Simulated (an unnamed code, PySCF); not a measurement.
This PySCF input computes a SVWN5/def2-TZVPD energy:

```python
from pyscf import gto, scf, dft

mol = gto.M(
    atom='''
    O    -1.15161499   -0.07022744    0.13970715
    H    -0.08967288   -0.05079669   -0.00592283
    H    -1.49646346    0.62980952    0.72351125
    H    -1.54047564   -0.93729943    0.35255106
    O     1.31227691    0.15945957   -0.17069134
    H     1.84131658   -0.35557039   -0.82226602
    ''',
    basis='def2-tzvpd',
    charge=1,
    spin=1,
    verbose=4,
)

mf = dft.UKS(mol, xc='svwn').density_fit(auxbasis='def2-universal-jkfit')
mf.grids.level = 3
mf.conv_tol = 1e-9
mf.max_cycle = 100
mf.max_memory = 1500
mf.kernel()
if not mf.converged:
    mf = mf.newton()
    mf.kernel(mf.make_rdm1())
for _ in range(2):
    mo, _, stable, _ = mf.stability(return_status=True)
    if stable:
        break
    mf.kernel(mf.make_rdm1(mo, mf.mo_occ))
mf.analyze()
```

Task: Write an input for the same energy in the unnamed code and say what it gives.

Result: 
Unnamed-code input:
```yaml
crystal:
  periodic: [false, false, false]
  atoms:
    - {symbol: O, position_ang: [-1.15161499, -0.07022744, 0.13970715]}
    - {symbol: H, position_ang: [-0.08967288, -0.05079669, -0.00592283]}
    - {symbol: H, position_ang: [-1.49646346, 0.62980952, 0.72351125]}
    - {symbol: H, position_ang: [-1.54047564, -0.93729943, 0.35255106]}
    - {symbol: O, position_ang: [1.31227691, 0.15945957, -0.17069134]}
    - {symbol: H, position_ang: [1.84131658, -0.35557039, -0.82226602]}
basis:
  gaussian:
    orbitals: def2-TZVPD
hamiltonian:
  xc: {name: SVWN5}
total_charge: 1
magnetization: {spin_polarized: true, initial_magnetization: 1}
output: {forces: true}
```
It gives -151.42257 Eh, and PySCF -151.42263 Eh, a difference of 0.06 mEh, from the treatment of integrals and grids.

It need not be the lowest isomer of its formula.
